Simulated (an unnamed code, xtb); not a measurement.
C2MgN: where a starting geometry ends

The starting geometry of this gas-phase doublet was built from a drawn formula by distance geometry and a force field; its bonds are those of `[C]=[C]1[N][Mg]1`.

```xyz
4

C    -2.0915    1.9048   -0.3653
C    -0.8983    1.4547   -0.7724
Mg    0.1883   -0.1219   -1.3183
N     0.4971    1.8233   -1.2097
```

**Question.** Predict what becomes of its bonds when it is optimised with r2SCAN-D4/def2-SVP.

**Answer.** A bond breaks, giving a structure given below by its coordinates. Distances that change by over a tenth: C2–N4 (1.51 → 1.21 Å). Contacts that open: C2–Mg3 (1.99 → 3.17 Å).

The energy falls by 2.37 eV over 13 steps:

```csv
step,E − E(last) (eV)
1,2.370
2,1.556
4,0.498
5,0.310
6,0.212
8,0.043
9,0.017
10,0.002
12,0.000
13,0.000
```

Final geometry (Å):

```xyz
4

C    -2.0665    2.6214   -0.2849
C    -1.1114    1.7509   -0.6899
Mg    1.1280   -0.2815   -1.6377
N    -0.2544    0.9701   -1.0532
```

From the same start GFN2-xTB reaches the same bonding as this run.

No frequencies were run, so the end isn't proven a minimum. Open shells are spin-unrestricted. Run with the unnamed code, 3.1 min on 1 thread of Intel(R) Xeon(R) 6975P-C (Granite Rapids) (shared host).
